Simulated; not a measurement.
The numbers below are computed, except where a source is named.
Ra26+, 62 electrons, occupied as [Kr] 4d10 4f14 5s2 (the NIST ground configuration). Level of theory: Dirac Kohn-Sham, PBE, spin-unpolarised, spherical densities, finite nucleus; Fermi nuclear charge, rms radius 5.7211 fm (a radial shooting solver on a logarithmic mesh with Libxc functionals).

Radial electron density D(r) = 4 pi r^2 rho(r):

r (bohr)   D(r) (e/bohr)
0.000647           9.834
0.0008425          14.31
0.001088           20.35
0.001417           28.85
0.001831           39.76
0.002384           54.10
0.003104           71.45
0.004009           90.24
0.005221           109.5
0.006744           124.7
0.008781           132.8
0.01134            131.3
0.01477            122.8
0.01908            116.9
0.02484            124.8
0.03209            147.1
0.04179            166.6
0.05398            160.4
0.07029            137.7
0.09153            138.4
0.1182             158.8
0.154              144.1
0.1989             103.2
0.259              100.3
0.3345             108.7
0.4356             74.68
0.5626             32.18
0.7326             9.633
0.9464             1.968
1.232             0.1591
1.592           0.003799

D(r) has 4 maxima, at r = 0.00951, 0.0449, 0.126, 0.316 bohr, and minima at 0.0194, 0.0799, 0.228 bohr, inside which lie 2.07, 10.97, 30.41 electrons.

The run behind this took 0.17 s of wall time on one thread (processor not recorded).
